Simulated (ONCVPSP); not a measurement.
## Building the ONCV potential for strontium (Sr) (LDA (Perdew-Wang 92), scalar-relativistic).

The input file (ONCVPSP 4.0.1):

```
# ATOM AND REFERENCE CONFIGURATION
# atsym  z   nc   nv     iexc    psfile
  Sr 38.00    6    3  -001012      upf
#
#   n    l    f
    1    0    2.00
    2    0    2.00
    2    1    6.00
    3    0    2.00
    3    1    6.00
    3    2   10.00
    4    0    2.00
    4    1    6.00
    5    0    2.00
#
# PSEUDOPOTENTIAL AND OPTIMIZATION
# lmax
    2
#
#   l,   rc,      ep,       ncon, nbas, qcut
    0    2.40    0.00    5    8    4.80
    1    2.30    0.00    5    9    5.50
    2    2.15    0.47    4    8    4.60
#
# LOCAL POTENTIAL
# lloc, lpopt,  rc(5),   dvloc0
    4    2    1.35    0.00
#
# VANDERBILT-KLEINMAN-BYLANDER PROJECTORs
# l, nproj, debl
    0    2    0.80
    1    2    1.70
    2    2    1.80
#
# MODEL CORE CHARGE
# icmod, fcfact, rcfact
    1    0.65    0.00
#
# LOG DERIVATIVE ANALYSIS
# epsh1, epsh2, depsh
   -3.00    5.00    0.02
#
# OUTPUT GRID
# rlmax, drl
    6.00    0.01
#
# TEST CONFIGURATIONS
# ncnf
    4
# nvcnf
#   n    l    f
    3
    4    0    2.00
    4    1    6.00
    5    0    1.00
#
    3
    4    0    2.00
    4    1    6.00
    5    0    0.00
#
    3
    4    0    2.00
    4    1    6.00
    5    0    1.50
#
    4
    4    0    2.00
    4    1    6.00
    5    0    1.50
    4    2    0.50
#
```

Command:

```bash
oncvpsp.x < Sr.dat > Sr.out
```

Resulting log (shortened: citation, most of the input echo, consistency checks and plot data are left out):

```
ONCVPSP  (Optimized Norm-Conservinng Vanderbilt PSeudopotential)
scalar-relativistic version 4.0.1

#   n    l    f        energy (Ha)
    1    0    2.00    -5.8478834E+02
    2    0    2.00    -7.9200115E+01
    2    1    6.00    -7.0434750E+01
    3    0    2.00    -1.2226513E+01
    3    1    6.00    -9.3983929E+00
    3    2   10.00    -4.7123325E+00
    4    0    2.00    -1.5037329E+00
    4    1    6.00    -8.4008741E-01
    5    0    2.00    -1.3381919E-01

Reference configufation results
  iterations    19
  all-electron total energy (Ha)   -3.17581598D+03

Begin loop to  construct optimized pseudo wave functions
and semi-local pseudopoentials for all angular momenta

Calculating optimized projector #   1

 for l=   0

    Fraction of norm inside rc  0.969693
    Optimizing pswf for qcut=   4.81 a_B^-1,  ecut=  11.55 Ha
    Residual kinetic energy error=  6.76D-05 Ha

    Energy error per electron        Cutoff
         Ha          eV             Ha
         0.01000     0.27211        4.96
         0.00100     0.02721        8.72
         0.00010     0.00272       11.48
         0.00001     0.00027       26.48

Calculating optimized projector #   2

 for l=   0

    Fraction of norm inside rc  0.077859
    Optimizing pswf for qcut=   4.81 a_B^-1,  ecut=  11.55 Ha
    Residual kinetic energy error=  4.24D-05 Ha

    Energy error per electron        Cutoff
         Ha          eV             Ha
         0.01000     0.27211        2.35
         0.00100     0.02721        7.67
         0.00010     0.00272       10.67
         0.00001     0.00027       19.24

   Wellstate for l =  1  n =  6
     eigenvalue =   0.8599
     asymptotic potential =   1.3599
     half-point radius =  5.2628

Calculating optimized projector #   1

 for l=   1

    Fraction of norm inside rc  0.886874
    Optimizing pswf for qcut=   5.50 a_B^-1,  ecut=  15.11 Ha
    Residual kinetic energy error=  5.05D-06 Ha

    Energy error per electron        Cutoff
         Ha          eV             Ha
         0.01000     0.27211        5.78
         0.00100     0.02721        7.57
         0.00010     0.00272        9.07
         0.00001     0.00027       13.19

Calculating optimized projector #   2

 for l=   1

    Fraction of norm inside rc  0.118412
    Optimizing pswf for qcut=   5.50 a_B^-1,  ecut=  15.11 Ha
    Residual kinetic energy error=  1.54D-05 Ha

    Energy error per electron        Cutoff
         Ha          eV             Ha
         0.01000     0.27211        5.46
         0.00100     0.02721        7.31
         0.00010     0.00272        9.69
         0.00001     0.00027       17.24

WARNING wellstate: moderately localized bound state found for n= 4 l=  2
WARNING scattering state with energy  0.05000000
WARNING will be used for the first projector

   Wellstate for l =  2  n =  5
     eigenvalue =   0.0500
     asymptotic potential =   0.5500
     half-point radius = 26.1955

   Wellstate for l =  2  n =  6
     eigenvalue =   1.8500
     asymptotic potential =   2.3500
     half-point radius =  4.3256

Calculating optimized projector #   1

 for l=   2

    Fraction of norm inside rc  0.063992
    Optimizing pswf for qcut=   4.61 a_B^-1,  ecut=  10.62 Ha
    Residual kinetic energy error=  7.30D-05 Ha

    Energy error per electron        Cutoff
         Ha          eV             Ha
         0.01000     0.27211        4.59
         0.00100     0.02721        7.63
         0.00010     0.00272       10.36
         0.00001     0.00027       30.95

Calculating optimized projector #   2

 for l=   2

    Fraction of norm inside rc  0.140018
    Optimizing pswf for qcut=   4.61 a_B^-1,  ecut=  10.62 Ha
    Residual kinetic energy error=  3.95D-03 Ha

    Energy error per electron        Cutoff
         Ha          eV             Ha
         0.01000     0.27211        9.32
         0.00100     0.02721       12.35
         0.00010     0.00272       32.14
         0.00001     0.00027       58.81

Construct Vanderbilt / Kleinmman-Bylander projectors

B matrix Hermiticity error, ll=   0
   1   2    7.6918E-05

  Orthonormal projector coefficients  4.1966E+00  9.9234E-01

B matrix Hermiticity error, ll=   1
   1   2   -1.1511E-04

  Orthonormal projector coefficients  2.2998E+00  5.5468E-01

B matrix Hermiticity error, ll=   2
   1   2    3.7324E-05

  Orthonormal projector coefficients -4.1954E+00  9.7823E-01

Model core correction analysis
  based on d2Exc/dn_idn_j

d2excae - all-electron derivatives

   -2.979254D-02   -2.626481D-02   -1.668559D-03
   -2.626496D-02   -2.492617D-02   -1.667297D-03
   -1.668630D-03   -1.667374D-03   -3.266232D-04

d2excps - pseudofunction derivatives with no core correction

   -4.009799D-02   -3.148644D-02   -2.600768D-03
   -3.148736D-02   -2.902973D-02   -2.070817D-03
   -2.601135D-03   -2.070930D-03   -4.089115D-04

rms 2nd derivative error    4.467803E-03

Polynomial model core charge

d2excps - pseudofunction derivatives with core correction

   -2.658845D-02   -2.470862D-02   -1.492548D-03
   -2.470852D-02   -2.492644D-02   -1.555437D-03
   -1.492590D-03   -1.555509D-03   -3.148586D-04

rms 2nd derivative error    1.299470E-03

Pseudoatom total energy  -31.308119

Diagnostic tests using Vanderbilt-Kleinman-Bylander pseudopotentials
  1 or more projectors used as specified by nproj input data

   l    rcore       rmatch      e in        delta e   norm test  slope test

   0   2.4137670   2.4870542  -1.5037329   0.0000006   1.0000955   1.0000875
   0   2.4137670   2.4870542  -0.1338192   0.0000007   1.0000151   1.0000122

   1   2.3009729   2.3708354  -0.8400874  -0.0000006   1.0000659   1.0000697
   1   2.3009729   2.3708354   0.8599126   0.0000133   1.0001290   1.0001290

   2   2.1544366   2.2198499   0.0500000  -0.0000005   1.0000548   1.0000548
   2   2.1544366   2.2198499   1.8500000   0.0000092   1.0001590   1.0001590

 Testing for bound ghosts
   n   l    E NL Schr. Eq   E Basis Diag.   E Cutoff

   1   0       -1.503732       -1.503731     45.45
   2   0       -0.133818       -0.113420     45.45

   2   1       -0.840088       -0.840082     74.84

   3   2       -0.051536       -0.032773     74.06

 Testing for highly-localized positive-energy ghosts
       l    <radius>/rc     E Basis Diag.   E Cutoff

Test configuration 0

   n   l     f        eae           eps        diff
   1   0  2.0000 -584.78834043
   2   0  2.0000  -79.20011505
   2   1  6.0000  -70.43474962
   3   0  2.0000  -12.22651261
   3   1  6.0000   -9.39839293
   3   2 10.0000   -4.71233249
   4   0  2.0000   -1.50373293   -1.50373230    6.30D-07
   4   1  6.0000   -0.84008741   -0.84008797   -5.59D-07
   5   0  2.0000   -0.13381919   -0.13381850    6.89D-07

    Total energies and differences
      AE_ref= -3.17581598D+03  AE_tst= -3.17581598D+03  dif=  0.00D+00
      PS_ref= -3.13081191D+01  PS_tst= -3.13081191D+01  dif= -1.42D-14
      PSP excitation error=  1.42D-14

Test configuration 1

   n   l     f        eae           eps        diff
   1   0  2.0000 -585.02765293
   2   0  2.0000  -79.43902552
   2   1  6.0000  -70.67367173
   3   0  2.0000  -12.46498814
   3   1  6.0000   -9.63684044
   3   2 10.0000   -4.95074170
   4   0  2.0000   -1.73925775   -1.73968124   -4.23D-04
   4   1  6.0000   -1.07384072   -1.07390686   -6.61D-05
   5   0  1.0000   -0.31539659   -0.31542661   -3.00D-05

    Total energies and differences
      AE_ref= -3.17581598D+03  AE_tst= -3.17559333D+03  dif=  2.23D-01
      PS_ref= -3.13081191D+01  PS_tst= -3.10854391D+01  dif=  2.23D-01
      PSP excitation error= -2.52D-05

Test configuration 2

   n   l     f        eae           eps        diff
   1   0  2.0000 -585.31163516
   2   0  2.0000  -79.72224872
   2   1  6.0000  -70.95691401
   3   0  2.0000  -12.74738108
   3   1  6.0000   -9.91918014
   3   2 10.0000   -5.23301236
   4   0  2.0000   -2.01607333   -2.01737539   -1.30D-03
   4   1  6.0000   -1.34709077   -1.34735047   -2.60D-04

    Total energies and differences
      AE_ref= -3.17581598D+03  AE_tst= -3.17518260D+03  dif=  6.33D-01
      PS_ref= -3.13081191D+01  PS_tst= -3.06746052D+01  dif=  6.34D-01
      PSP excitation error= -1.33D-04

Test configuration 3

   n   l     f        eae           eps        diff
   1   0  2.0000 -584.90166660
   2   0  2.0000  -79.31328733
   2   1  6.0000  -70.54792584
   3   0  2.0000  -12.33951810
   3   1  6.0000   -9.51138743
   3   2 10.0000   -4.82531196
   4   0  2.0000   -1.61558908   -1.61575108   -1.62D-04
   4   1  6.0000   -0.95124181   -0.95126406   -2.23D-05
   5   0  1.5000   -0.22169770   -0.22170524   -7.54D-06

    Total energies and differences
      AE_ref= -3.17581598D+03  AE_tst= -3.17572740D+03  dif=  8.86D-02
      PS_ref= -3.13081191D+01  PS_tst= -3.12195306D+01  dif=  8.86D-02
      PSP excitation error= -7.40D-06

Test configuration 4

   n   l     f        eae           eps        diff
   1   0  2.0000 -584.76756520
   2   0  2.0000  -79.17688373
   2   1  6.0000  -70.41173182
   3   0  2.0000  -12.20357531
   3   1  6.0000   -9.37543664
   3   2 10.0000   -4.68918188
   4   0  2.0000   -1.48132830   -1.48224907   -9.21D-04
   4   1  6.0000   -0.81930380   -0.81959521   -2.91D-04
   5   0  1.5000   -0.12819651   -0.12823818   -4.17D-05
   4   2  0.5000   -0.04192345   -0.04185816    6.53D-05

    Total energies and differences
      AE_ref= -3.17581598D+03  AE_tst= -3.17577379D+03  dif=  4.22D-02
      PS_ref= -3.13081191D+01  PS_tst= -3.12658660D+01  dif=  4.23D-02
      PSP excitation error= -5.77D-05
```

The run took about 4.1 s on one core of a shared server CPU.
